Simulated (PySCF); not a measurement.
Species: C₆H₁₁Br.
Geometry (PBE0-D3(BJ)/def2-SVP, Å), atoms numbered from 1 in this order:
```
atom  x, y, z in Å
Br1    1.394    1.267    1.272
C2     0.945    0.612   -0.538
C3    -0.321    1.292   -1.038
C4    -1.574    0.809   -0.317
C5    -1.691   -0.711   -0.359
C6    -0.438   -1.381    0.197
C7     0.816   -0.903   -0.526
H8     1.814    0.924   -1.133
H9    -0.216    2.385   -0.968
H10   -0.401    1.051   -2.115
H11   -1.536    1.148    0.732
H12   -2.464    1.279   -0.768
H13   -2.581   -1.043    0.199
H14   -1.844   -1.036   -1.405
H15   -0.341   -1.148    1.271
H16   -0.516   -2.477    0.120
H17    1.722   -1.356   -0.095
H18    0.775   -1.222   -1.584
```

Computed with PBE0-D3(BJ)/def2-SVP geometry optimisation, gas phase (PySCF).

Masses are those of the commonest isotopes; rigid-rotor values at the optimised geometry. The values belong to one conformer with, in the numbering `[Br:1][CH:2]1[CH2:3][CH2:4][CH2:5][CH2:6][CH2:7]1`, Br1–C2–C3–C4 -72°, C2–C3–C4–C5 -53°, C3–C4–C5–C6 55°, C4–C5–C6–C7 -55°.

Give the principal moments of inertia and the rotational constants in cm⁻¹.

Ia = 163.15, Ib = 432.35, Ic = 473.32 u·Å²; 505379 MHz·u·Å²/I gives 3098, 1169 and 1068 MHz, that is A = 0.10333, B = 0.03899, C = 0.03562 cm⁻¹.

What kind of rotor is it?

A near-prolate asymmetric top: κ = (2 × 1169 − 3098 − 1068)/(3098 − 1068) = -0.90.

What does the inertial defect say?

Not planar: Δ = Ic − Ia − Ib = -122.18 u·Å². For a rigid frame Δ = −2 Σ m c², so Σ m c² = 61.09 u·Å² lies off the ab plane: 18.17 from hydrogen and 42.92 from heavier atoms. The atom farthest from that plane is 2.02 Å away.

Give the other two planar moments, Paa and Pbb, and the rms extents of the mass along the axes.

Paa = Σ m a² = (Ib + Ic − Ia)/2 = 371.26 and Pbb = Σ m b² = (Ia + Ic − Ib)/2 = 102.06 u·Å². With the mass M = 162.00 u, the rms extents √(P/M) along a, b and c are 1.51, 0.79, 0.61 Å.

List the rotational levels J(Ka,Kc) to J = 3 (MHz).

Above 0(0,0):
J = 1: 1(0,1) 2237, 1(1,1) 4165, 1(1,0) 4267
J = 2: 2(0,2) 6706, 2(1,2) 8538, 2(1,1) 8841, 2(2,1) 14627, 2(2,0) 14631
J = 3: 3(0,3) 13400, 3(1,3) 15093, 3(1,2) 15700, 3(2,2) 21337, 3(2,1) 21357, 3(3,1) 31237, 3(3,0) 31237
The levels of one J sum to (2J + 1)J(J + 1)(A + B + C)/3.

Predict some low-J microwave lines.

The dipole components are |μa| = 1.82 D, |μb| = 0.00 D, |μc| = 1.04 D; the mirror of this Cs structure is the ac plane, so μb vanishes by symmetry and there are no b-type lines. The squared components, which scale the intensities, stand as 1.00 : 0.33 (a : c). Some lines, for components of 0.1 D or more:

```tsv
type	branch	J(Ka,Kc)	MHz	lower level (cm⁻¹)
a	Q	2(1,1) ← 2(1,2)	304	0.285
a	Q	3(1,2) ← 3(1,3)	607	0.503
c	Q	3(1,3) ← 3(0,3)	1693	0.447
c	Q	2(1,2) ← 2(0,2)	1831	0.224
c	Q	1(1,1) ← 1(0,1)	1929	0.075
a	R	1(0,1) ← 0(0,0)	2237	0.000
c	R	1(1,0) ← 0(0,0)	4267	0.000
a	R	2(1,2) ← 1(1,1)	4372	0.139
a	R	2(0,2) ← 1(0,1)	4469	0.075
a	R	2(1,1) ← 1(1,0)	4574	0.142
c	Q	2(2,1) ← 2(1,1)	5786	0.295
a	R	3(1,3) ← 2(1,2)	6556	0.285
c	R	2(1,1) ← 1(0,1)	6604	0.075
a	R	3(0,3) ← 2(0,2)	6694	0.224
a	R	3(2,2) ← 2(2,1)	6710	0.488
a	R	3(1,2) ← 2(1,1)	6859	0.295
c	R	3(1,2) ← 2(0,2)	8994	0.224
c	Q	3(3,1) ← 3(2,1)	9880	0.712
c	R	2(2,0) ← 1(1,0)	10365	0.142
c	R	2(2,1) ← 1(1,1)	10462	0.139
c	R	3(2,1) ← 2(1,1)	12516	0.295
c	R	3(2,2) ← 2(1,2)	12800	0.285
c	R	3(3,0) ← 2(2,0)	16605	0.488
c	R	3(3,1) ← 2(2,1)	16609	0.488
```

Estimate the classical rotational partition function at 10 K, 298.15 K and 500 K.

Point group Cs, symmetry number σ = 1; q = (√π/σ)·√((kT/h)³/(ABC)), k/h = 20836.6 MHz/K: 2710 at 10 K, 441000 at 298.15 K, 959000 at 500 K.

Not checked by PBE0-D3(BJ)/def2-SVP frequencies. These are rigid-rotor constants of the computed structure; measured ground-state constants (B0) also hold zero-point vibration. Quadrupole hyperfine structure (79Br) is left out.

Time: 50 s; peak memory 0.75 GiB. Hardware: an Arm Neoverse V2 with one thread, on a shared host. That covers the optimisation of the geometry.
